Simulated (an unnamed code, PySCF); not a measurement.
C₄H₁₀O, charge -1, doublet, at the geometry of the source list (a state made from the parent by changing its charge; the spin is typed, not shown lowest) (in this run its highest filled SCF level lies above zero, so its values depend strongly on the basis, on diffuse functions most of all). Base run: MP2/STO-3G (PySCF).

The PySCF input:
```python
from pyscf import gto, scf, mp

mol = gto.Mole()
mol.atom = '''
    C     2.339900    0.291400   -0.078900
    C     0.853700    0.582300    0.052700
    O     0.206700   -0.589600    0.500700
    C    -1.181200   -0.458100    0.703200
    C    -1.998700   -0.475000   -0.587900
    H     2.740800   -0.026800    0.878800
    H     2.494900   -0.505000   -0.800500
    H     2.864000    1.183400   -0.410100
    H     0.683800    1.396600    0.777000
    H     0.449600    0.903500   -0.918500
    H    -1.392400    0.463200    1.268200
    H    -1.454800   -1.317800    1.321400
    H    -3.058100   -0.487500   -0.347600
    H    -1.755200   -1.363800   -1.163600
    H    -1.793000    0.403100   -1.195000
'''
mol.basis = 'sto-3g'
mol.charge = -1
mol.spin = 1
mol.verbose = 4
mol.build()

mf = scf.UHF(mol)
mf.kernel()

pt = mp.MP2(mf)
pt.kernel()
print('E(MP2) = %.10f' % pt.e_tot)
```

The same geometry, method and basis name were run in the unnamed code and PySCF, at each program's defaults and at the settings that a row names. The base is PySCF at its defaults. Differences at the defaults can come from grids, fitting, cores and function types together.

```tsv
code and settings	ΔE vs base (µEh)	basis functions	E (Eh)	SCF cycles
PySCF, defaults (exact integrals, spherical functions, all electrons correlated)	0.0	35	-229.04192	13
unnamed code, defaults (factorised integrals, spherical functions, frozen core)	2033	35	-229.03989	-
PySCF, frozen core	2006	35	-229.03992	13
unnamed code, high accuracy, frozen core	2006	35	-229.03992	-
```

Open shells are given as the SCF converged; they aren't shown to be the lowest states, and a large step between rows can be another state.
